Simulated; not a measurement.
Reaction (substitution at a C–O bond): `BOC1CO1` + `[SiH3]S` → `[SiH3]SC1CO1` + `BO`

Program: an electronic-structure code. Geometries: PBE0-D4/def2-TZVP. ΔE: electronic, gas phase. CCSD(T)/CBS is the MP2 limit (def2-TZVPP, def2-QZVPP) plus CCSD(T) − MP2 in def2-TZVPP, frozen cores. This one scheme is used for every species. DFT in def2-TZVPP. B3LYP here is the variant with VWN-RPA as its local correlation; programs differ in this. Each species was taken in one conformer, which may not be the lowest.

`BOC1CO1`:

```xyz
10

B    -0.888    1.383    0.607
O    -0.963    0.548   -0.448
C    -0.305   -0.671   -0.492
C     1.107   -0.798   -0.171
O     0.619   -0.809   -1.516
H    -1.522    2.392    0.532
H    -0.215    1.101    1.559
H    -0.998   -1.500   -0.369
H     1.508   -1.741    0.190
H     1.659    0.095    0.108
```

`[SiH3]S`:

Z-matrix (Å, degrees):
```
Si
S 1 2.137
H 1 1.485 2 111.6
H 1 1.485 2 111.6 3 -122.0
H 1 1.482 2 104.8 3 119.0
H 2 1.344 1 94.7 3 60.9
```

`[SiH3]SC1CO1`:

Z-matrix (Å, degrees):
```
Si
S 1 2.138
H 1 1.483 2 112.0
H 1 1.483 2 105.5 3 -119.8
H 1 1.487 2 109.6 3 121.2
C 2 1.790 1 98.4 3 -68.9
O 6 1.408 2 118.7 1 78.4
C 6 1.458 2 119.1 1 147.3
H 6 1.087 2 114.3 1 -62.1
H 8 1.087 6 119.6 2 148.4
H 8 1.087 6 118.6 2 -4.5
```

`BO`:

Z-matrix (Å, degrees):
```
B
O 1 1.348
H 1 1.196 2 116.8
H 1 1.202 2 120.7 3 -180.0
H 2 0.961 1 113.5 3 180.0
```

CCSD(T)/CBS gives -20.4 kJ/mol.

Question: Another level gave -13.3 kJ/mol. Which?
A. PBE-D4/def2-TZVPP
B. HF/def2-TZVPP
C. B3LYP-D4/def2-TZVPP
D. CCSD/def2-TZVPP

Answer: D. CCSD/def2-TZVPP -13.3, PBE-D4 -22.5, B3LYP-D4 -17.6, HF/def2-TZVPP -0.9 kJ/mol.

Largest T1 diagnostic among the species: 0.014.

In def2-TZVPP, CCSD(T) changes the Hartree–Fock value by −15.5 kJ/mol (the triples alone add −3.1 kJ/mol) and MP2 changes it by −24.7 kJ/mol. The D4 term adds −5.3 kJ/mol with B3LYP and −2.9 kJ/mol with PBE0; it sums over pairs of atoms, weighted by their polarisabilities, and B3LYP, whose exchange is more repulsive, gets the larger term.

CCSD(T)/CBS has its own doubt, a few kJ/mol and more with outer-core shells, so smaller differences from it don't rank the levels.

Wall times of runs on species here (5 to 11 atoms): PBE-D4/def2-TZVPP single point (4 runs), 0.75 to 3.2 s each on 2 to 4 threads; PBE0-D4/def2-TZVPP single point (4 runs), 0.65 to 3.4 s each on 2 to 4 threads; MP2/def2-QZVPP single point (3 runs), 5.5 to 31 s each on 2 to 4 threads; PBE0-D4/def2-TZVP relaxation (4 runs), 3.9 to 41 s each on 2 to 4 threads; PBE0-D4/def2-TZVP vibrational analysis (3 runs), 13 s to 2.9 min each on 2 threads; CCSD(T)/def2-QZVPP single point, 37 s on 2 threads. They ran on AMD EPYC 9R45 or Arm Neoverse V2 (where recorded). Some hosts were shared with other jobs. The program was a development build.
